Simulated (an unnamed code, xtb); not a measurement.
**Relative energy of two isomers of CH3ClSi2**

We compare I, `[SiH2]=C[Si]Cl`, a singlet, with II, `[Si]=C[SiH2]Cl`, a singlet. Both are isolated molecules in the gas phase, relaxed with BLYP-D3(BJ)/def2-SVP; the shapes shown needn't be the lowest conformers.

I (Å):

```tsv
atom	x (Å)	y (Å)	z (Å)
C	-0.2600	-0.7648	0.8467
Cl	-2.9388	0.3606	-0.1582
Si	1.2512	-1.6248	0.9257
Si	-1.2761	-0.8832	-0.7250
H	2.1808	-1.6392	2.0965
H	1.7318	-2.4393	-0.2284
H	-0.5823	-0.1722	1.7223
```

II (Å):

```json
{"atom": "C", "x (Å)": "0.0840", "y (Å)": "-1.0948", "z (Å)": "1.8072"}
{"atom": "Cl", "x (Å)": "-1.7193", "y (Å)": "-1.7626", "z (Å)": "-0.8750"}
{"atom": "Si", "x (Å)": "1.4672", "y (Å)": "-2.0437", "z (Å)": "2.2226"}
{"atom": "Si", "x (Å)": "-0.0343", "y (Å)": "-0.8249", "z (Å)": "-0.0294"}
{"atom": "H", "x (Å)": "-0.7126", "y (Å)": "-0.6450", "z (Å)": "2.4253"}
{"atom": "H", "x (Å)": "-0.1268", "y (Å)": "0.6246", "z (Å)": "-0.3905"}
{"atom": "H", "x (Å)": "1.1892", "y (Å)": "-1.4155", "z (Å)": "-0.6737"}
```

Runs give these differences E(II) − E(I): GFN2-xTB −8.8 kcal/mol; HF/STO-3G −12.0 kcal/mol (at GFN2-xTB geometries); r2SCAN-D4/def2-SVP −6.3 kcal/mol (at GFN2-xTB geometries).

Q: Estimate E(II) − E(I) at the level CCSD(T)/def2-TZVP.

A: Calculated at CCSD(T)/def2-TZVP: E(II) − E(I) = −11.3 kcal/mol, so structure II lies lower.

How the difference moves with the method:

| level | geometry | E(II) − E(I) (kcal/mol) | departure from the last row (kcal/mol) | job, with rough time for the two |
| --- | --- | --- | --- | --- |
| GFN2-xTB | GFN2-xTB | −8.8 | +2.4 | optimisation |
| HF/STO-3G | GFN2-xTB | −12.0 | −0.7 | single point, 0.26 s |
| r2SCAN-D4/def2-SVP | GFN2-xTB | −6.3 | +5.0 | single point, 2.9 s |
| BLYP-D3(BJ)/def2-SVP | BLYP-D3(BJ)/def2-SVP | −5.8 | +5.5 | optimisation, 22 s |
| HF/def2-TZVP | BLYP-D3(BJ)/def2-SVP | −12.6 | −1.3 | part of the CCSD(T) run |
| MP2/def2-TZVP | BLYP-D3(BJ)/def2-SVP | −11.4 | −0.2 | part of the CCSD(T) run |
| CCSD(T)/def2-TZVP | BLYP-D3(BJ)/def2-SVP | −11.3 |  | single point, 45 s |

As drawn, both hold the same kinds of bond in the same numbers.

The levels shown agree on the order. The largest departure from CCSD(T)/def2-TZVP is that of BLYP-D3(BJ)/def2-SVP, 5.5 kcal/mol.

With harmonic frequencies from BLYP-D3(BJ)/def2-SVP (ideal gas, rigid rotor, one conformer each, 298.15 K, 1 atm): the zero-point term adds +0.4 kcal/mol; ΔH is −11.0 and ΔG −10.8 kcal/mol.

The correlated steps freeze 16 core orbitals. Mirror images aren't counted in ΔG. Codes used: unnamed code, xtb 6.7.1; the last row on 2 threads of Arm Neoverse V2 on a shared host.
